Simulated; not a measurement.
The numbers below are computed, except where a source is named.
Fractional charge and spin in the 7s shell of californium: the spin-up occupation runs from 0 to 1 and the spin-down occupation from 0 to 1; the fullest corner is Cf, [Rn] 5f(up 5, down 5) 7s(up 1, down 1). Code: a radial shooting solver on a logarithmic mesh with Libxc functionals. Model: scalar-relativistic Kohn-Sham, PBE, spin-polarised, spherical densities, finite nucleus; Fermi nuclear charge, rms radius of each element as measured or else 0.836 A^(1/3) + 0.57 fm. Energy (eV) above the fullest corner. The planes named below are the two flat planes that join the four corners, with an edge along up + down = one added electron.

down \ up       0    0.25     0.5   0.75      1
0          18.884  15.221  11.925  8.989  6.404
0.25       15.221  11.974   9.081  6.537  4.332
0.5        11.925   9.081   6.580  4.415  2.578
0.75        8.989   6.537   4.415  2.618  1.138
1           6.404   4.332   2.578  1.138  0.000

Corners above the fullest one (they belong to Cf+ and the next ion): (up 1, down 0) 6.404 eV, (up 0, down 1) 6.404 eV, (up 0, down 0) 18.884 eV. With half an added electron in each spin the energy lies 0.176 eV from the planes, and with half an added electron in spin up alone -0.719 eV. The planes are only a guide here: the flat-plane condition holds for ground states with one frontier orbital, while other shells are open and held unpolarised.

Cost: 15 timed runs behind this needed 0.45 to 0.48 s of wall time each (median 0.47 s), on one thread (processor not recorded).
